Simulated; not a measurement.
Two isomers of CH4O2SSi: A = `O=C(S)O[SiH3]`, B = `O[C@@H]1S[Si@@H]1O`.

Calculated with an electronic-structure code (gas phase, PBE0-D4/def2-TZVP geometries, no zero-point term in ΔE). CCSD(T)/CBS is the MP2 limit (def2-TZVPP, def2-QZVPP) plus CCSD(T) − MP2 in def2-TZVPP, frozen cores. DFT in def2-TZVPP. B3LYP here is the variant with VWN-RPA as its local correlation; programs differ in this. One conformer a species, not always the lowest.

A:

```xyz
9

O    -1.3316   -0.7746   -0.9261
C    -0.1808   -0.4587   -1.0469
S     0.7170   -0.7482   -2.5362
O     0.5325    0.1338   -0.0891
Si   -0.2738    0.4419    1.3758
H     1.8725   -0.2189   -2.1059
H    -1.4044    1.3669    1.1496
H     0.7823    1.0856    2.1873
H    -0.7137   -0.8278    1.9915
```

B:

```xyz
9

O    -1.4526   -0.7143    0.3827
C    -0.4439    0.1369    0.8001
S    -0.2905    1.7911   -0.1521
Si    1.0538    0.2098   -0.2670
O     1.1442   -0.7645   -1.5692
H    -2.3042   -0.3607    0.6597
H    -0.4348    0.3406    1.8693
H     2.4224    0.3606    0.2519
H     0.3055   -0.9996   -1.9755
```

**Question.** Which is lower in electronic energy at CCSD(T)/CBS, and by how much? (Best estimate.)

**Answer.** Computed: B, by 4.5 kcal/mol.

**Question.** Give E(B) − E(A) in kcal/mol with r2SCAN-D4, HF/def2-TZVPP, CCSD(T)/def2-TZVPP, B3LYP-D4, B3LYP, ωB97M-V, MP2/def2-TZVPP. (Estimate.)

**Answer.** Computed: r2SCAN-D4 -1.9, HF/def2-TZVPP 7.5, CCSD(T)/def2-TZVPP -1.2, B3LYP-D4 1.2, B3LYP 1.7, ωB97M-V -2.3, MP2/def2-TZVPP -4.1. The order is the other way round with HF/def2-TZVPP, B3LYP-D4, B3LYP.

Largest T1 diagnostic: 0.015.

From PBE to PBE0 (25 % exact exchange), in def2-TZVPP and without D4, E(B) − E(A) moves by −1.6 kcal/mol. In def2-TZVPP, CCSD(T) changes the Hartree–Fock value by −8.7 kcal/mol (the triples alone add −0.3 kcal/mol) and MP2 changes it by −11.5 kcal/mol.

Wall times of runs on species here (9 atoms): PBE0-D4/def2-TZVPP single point (2 runs), 2.4 to 2.7 s each; r2SCAN-D4/def2-TZVPP single point (2 runs), 3.9 to 4.4 s each; B97M-V/def2-TZVPP single point, 6.5 s; MP2/def2-QZVPP single point (2 runs), 14 to 17 s each; PBE0-D4/def2-TZVP relaxation (2 runs), 23 to 30 s each; CCSD(T)/def2-TZVPP single point (2 runs), 89 to 99 s each. They ran on 4 threads of Arm Neoverse V1 or Arm Neoverse V2. The hosts were shared, and the program was a development build.
